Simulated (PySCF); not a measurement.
Compound: AlMe2(acac), C7H13AlO2.
Bonds: Al1–C2, Al1–C6, Al1–O10, Al1–O16, O10–C11, C11–C12, C11–C13, C13–C14, C14–C15, C14–O16. Hydrogens: H3, H4, H5 on C2; H7, H8, H9 on C6; H17, H18, H19 on C12; H20 on C13; H21, H22, H23 on C15.

NICS is the negative of the GIAO shielding at a point without a nucleus: at the ring centre (0) and 1 Å above and below it (1); zz is the component along the ring normal. Level: GIAO B3LYP/pcSseg-1 (pcSseg-2 on Al) (PySCF, non-relativistic, gas phase) on the PBE0-D3(BJ)/def2-SVP geometry, one conformer.

Ring bond lengths (Å): Al1–O10 1.866, O10–C11 1.273, C11–C13 1.403, C13–C14 1.404, C14–O16 1.272, O16–Al1 1.869.

Q: Give the NICS values of each ring in ppm.

A: 
```json
{"ring": "Al1–O10–C11–C13–C14–O16", "type": "6-membered ring with Al and 2 O", "NICS(0)": "2.8", "NICS(1), two faces": "-0.2 / -0.2", "NICS(1)zz, two faces": "3.6 / 3.6", "rms pucker (Å)": "0.01", "centre to ring atoms, mean (Å)": "1.50"}
```

Q: What do they say, and how far can they be read as aromaticity?

A: 
- Al1–O10–C11–C13–C14–O16: mean NICS(1)zz 3.6 ppm, deshielded. Al1 has four or more neighbours, and the NICS criterion for π rings isn't applied.

Q: List the ring angles.

A: 
- Al1–O10–C11–C13–C14–O16: Al1 92.6°, O10 128.4°, C11 123.8°, C13 122.9°, C14 123.9°, O16 128.4°; sum 720.0° against 720° for a flat convex ring.

Q: What are the shieldings of the ring atoms and their hydrogens in the same run (means over atoms taken as equivalent)?

A: 
```json
{"atoms": "Al1", "environment": "aluminium bonded to 2 C and 2 O", "σ isotropic (ppm)": "404.7"}
{"atoms": "O10 (×2)", "environment": "oxygen bonded to Al and C", "σ isotropic (ppm)": "16.0"}
{"atoms": "C11 (×2)", "environment": "carbon bonded to 2 C and O", "σ isotropic (ppm)": "-20.2"}
{"atoms": "C13", "environment": "carbon bonded to 2 C and H", "σ isotropic (ppm)": "73.7"}
{"atoms": "H20", "environment": "hydrogen on carbon", "σ isotropic (ppm)": "26.09"}
```

Q: How do the values depend on the level or the medium?

A: 
| level | NICS(0), Al1–O10–C11–C13–C14–O16 | mean NICS(1)zz, Al1–O10–C11–C13–C14–O16 |
| --- | --- | --- |
| B3LYP/pcSseg-1 (pcSseg-2 on Al), gas | 2.8 | 3.6 |
| PBE/pcSseg-1 (pcSseg-2 on Al), gas | 3.0 | 4.1 |
| PBE0/pcSseg-1 (pcSseg-2 on Al), gas | 2.7 | 3.6 |

The geometry is the same throughout.

Hardware: 2 threads, Intel Xeon 6975P-C (x86_64), no GPU, shared host. Cost: 26 s wall, 61 s CPU, 2.1 GiB resident at most. This is the whole shielding run at B3LYP/pcSseg-1 (pcSseg-2 on Al), SCF included.
